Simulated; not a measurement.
Intended: C$_{4}$H$_{8}$O$_{2}$S, triplet, at the geometry of the source list (a higher spin typed on purpose: for a closed-shell molecule this is an excited state), PBE0/6-31G.

The program was given this input:
Input:
```yaml
crystal:
  periodic: [false, false, false]
  atoms:
    - {symbol: O, position_ang: [2.15370000, 1.24870000, -0.46550000]}
    - {symbol: S, position_ang: [1.15940000, 0.77730000, 0.45840000]}
    - {symbol: O, position_ang: [1.34220000, 1.09490000, 1.84770000]}
    - {symbol: C, position_ang: [-0.51370000, 1.29520000, -0.08850000]}
    - {symbol: C, position_ang: [-1.04900000, 0.04500000, -0.74980000]}
    - {symbol: C, position_ang: [-0.58920000, -1.14330000, 0.10210000]}
    - {symbol: C, position_ang: [0.91180000, -1.02840000, 0.24590000]}
    - {symbol: H, position_ang: [-1.06620000, 1.57120000, 0.80460000]}
    - {symbol: H, position_ang: [-0.40910000, 2.14240000, -0.75690000]}
    - {symbol: H, position_ang: [-2.13640000, 0.06560000, -0.83280000]}
    - {symbol: H, position_ang: [-0.62890000, -0.04640000, -1.75360000]}
    - {symbol: H, position_ang: [-0.87980000, -2.08770000, -0.35970000]}
    - {symbol: H, position_ang: [-1.05670000, -1.08360000, 1.08710000]}
    - {symbol: H, position_ang: [1.31570000, -1.53460000, 1.11530000]}
    - {symbol: H, position_ang: [1.44640000, -1.31630000, -0.65430000]}
basis:
  gaussian:
    orbitals: 6-31G
hamiltonian:
  xc: pbe0
magnetization: {spin_polarized: true, initial_magnetization: 4}
```

It wrote (shortened):

```
Functional definition: PBE0
1058 factors; integrals over basis functions are off by at most 1.6e-4 eV
mean field evaluation 1: about -19159.5064 eV, gradient 4.2e1 eV
mean field evaluation 2: about -19140.8635 eV, gradient 6.2e1 eV
mean field evaluation 4: about -19168.0089 eV, gradient 1.1e1 eV
mean field evaluation 8: about -19168.7228 eV, gradient 4.0e-1 eV
mean field evaluation 16: about -19169.4489 eV, gradient 1.4e0 eV
mean field evaluation 32: about -19169.8898 eV, gradient 3.3e-5 eV
mean field evaluation 64: about -19169.8102 eV, gradient 1.5e0 eV
mean field -19169.88977344 eV, -704.4804553561 hartree, gradient 9.6e-6 eV, S^2 6.011221; 6 other end points of the search recorded, 0 dependent functions left out
reference -19169.88979204 eV, -704.4804560395 hartree; 34, 30 occupied and 49, 53 virtual orbitals, 1058 factors
Total energy: -19169.88979204 eV, -704.4804560395 hartree
```

### Question
What went wrong, and how is it mended?

### Answer
4 unpaired electrons were typed, another state of the same parity. The run ends without an error, but with the wrong result: -704.48046 Eh against -704.75304 Eh for the correct input (171.0 kcal/mol). Signs: <S^2> 6.01 in place of 2.01. Mend: 2.
```diff
   xc: pbe0
-magnetization: {spin_polarized: true, initial_magnetization: 4}
+magnetization: {spin_polarized: true, initial_magnetization: 2}
```
